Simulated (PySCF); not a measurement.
```xyz
5

Si    -0.3452     0.2244     0.4500
S      1.0218    -1.0427    -0.3688
H      0.9570    -0.4827    -1.5989
H     -0.9813     1.2763    -0.3507
H     -0.6524     0.0248     1.8684
```

Charge 1, multiplicity 1.

Problem. Give the Mulliken and meta-Löwdin atomic charges from B3LYP-D3(BJ)/def2-TZVP (PySCF).

Solution. 
```
atom  Mulliken (e)  meta-Löwdin (e)
----  ------------  ---------------
Si1           0.49             0.78
S2            0.05             0.04
H3            0.22             0.16
H4            0.12             0.01
H5            0.12             0.01
```
